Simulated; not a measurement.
Effect of the nuclear size on neutral radon, [Rn]. Method: Dirac Kohn-Sham, relativistic LDA (MacDonald-Vosko exchange, VWN5 correlation), spin-unpolarised, spherical densities, finite nucleus; Fermi nuclear charge, rms radius 5.6915 fm; computed with a radial shooting solver on a logarithmic mesh with Libxc functionals. The rms radius is varied about that value; shifts are against it.

| rms radius (fm) | total energy shift (eV) | density at nucleus (e/bohr^3) | 1s1/2 shift (meV) | 2s1/2 shift (meV) | 5p1/2 shift (meV) | 6s1/2 shift (meV) | 6p1/2 shift (meV) | 6p3/2 shift (meV) | 7s1/2 (empty) shift (meV) |
|---|---|---|---|---|---|---|---|---|---|
| 4.6329 | -68.1 | 4.085e+06 | -26700 | -4220 | -0.256 | -8.79 | 0.211 | 0.592 | -0.686 |
| 5.2703 | -28.0 | 3.838e+06 | -11000 | -1730 | -0.108 | -3.61 | 0.086 | 0.243 | -0.282 |
| 5.6915 | 0 | 3.698e+06 | 0.000 | 0.000 | 0.000 | 0.000 | 0.000 | 0.000 | 0.000 |
| 6.1924 | 34.7 | 3.55e+06 | 13600 | 2150 | 0.140 | 4.47 | -0.107 | -0.302 | 0.349 |
| 6.8639 | 83.6 | 3.377e+06 | 32700 | 5170 | 0.347 | 10.8 | -0.255 | -0.727 | 0.840 |

Slopes of the eigenvalues against <r^2> in GHz/fm^2, as finite differences over the two radii next to the reference (eigenvalue slopes, not the field-shift constants of lines): 1s1/2 562000, 2s1/2 88800, 5p1/2 5.68, 6s1/2 185, 6p1/2 -4.41, 6p3/2 -12.5, 7s1/2 (empty) 14.4.

Timing: 5 timed runs behind this took 0.14 s of wall time each, on one thread (processor not recorded).
